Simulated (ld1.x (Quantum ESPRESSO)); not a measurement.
**chromium: excitation energies, all-electron against ultrasoft**

| Property | Result |
| --- | --- |
| Element | Cr |
| Generator | ld1.x (Quantum ESPRESSO) 7.5 |
| Type | ultrasoft |
| Functional | LDA (PZ) |
| Relativity | scalar-relativistic |
| Frozen core | [Ne] |
| Valence charge | 14 |
| Reference configuration | 3s2 3p6 3d5 4s1 4p0 |
| Partial waves | 3s (bound): rcut 1.55, rcutus 1.85 bohr; 4s (bound): rcut 1.55, rcutus 1.85 bohr; 3p (bound): rcut 1.60, rcutus 1.80 bohr; 4p (bound, empty): rcut 1.60, rcutus 1.80 bohr; 3d (bound): rcut 1.70, rcutus 2.20 bohr; 3d channel at 2 Ry: rcut 1.70, rcutus 2.20 bohr |
| Local potential | all-electron potential smoothed inside 1.40 bohr (lloc = -1) |
| Core correction | a·sin(br)/r model core inside 0.85 bohr |
| Augmentation charge | PSQ, radius 1.75 bohr |

Energies are relative to the spin-unpolarised reference configuration 3s2 3p6 3d5 4s1 4p0; without spin polarisation the order of configurations can differ from experiment. Spin-polarised rows fill each open shell by Hund’s rule, majority spin first. Not all tests gave a result: 1 of 9 tests not solved or not reliable. Left out of the table: 3s2 3p6 3d3 4s0 4p0 (solver errors, printed error -1539 eV).

Its overlap operator is not positive definite in a basis up to 400 Ry (lowest eigenvalue s -0.06, p -0.77), so the file is unfit for use: the generalised eigenproblem breaks down once the basis is large enough, and its test numbers describe a broken file.

| valence configuration | charge | ΔE all-electron (eV) | error AE − PS (meV) |
| --- | --- | --- | --- |
| 3s2 3p6 3d5 4s0 4p0 | +1 | 7.140 | -6.3 |
| 3s2 3p6 3d4 4s0 4p0 | +2 | 23.483 | -75 |
| 3s2 3p6 3d5 4s0 4p1 | 0 | 3.204 | -33 |
| 3s2 3p6 3d4 4s1 4p1 | 0 | 3.612 | +51 |
| 3s2 3p5 3d5 4s1 4p0 | +1 | 51.469 | +13 |
| 3s1 3p6 3d5 4s1 4p0 | +1 | 79.873 | -64 |
| 3s2 3p6 3d5 4s1 4p0 (spin-polarised) | 0 | -4.916 | +342 |
| 3s2 3p6 3d5 4s0 4p0 (spin-polarised) | +1 | 2.685 | +324 |

The ghost test of this file was not conclusive.

Run time: the calculation behind this took 2.2 s of wall time on one thread (processor not recorded).
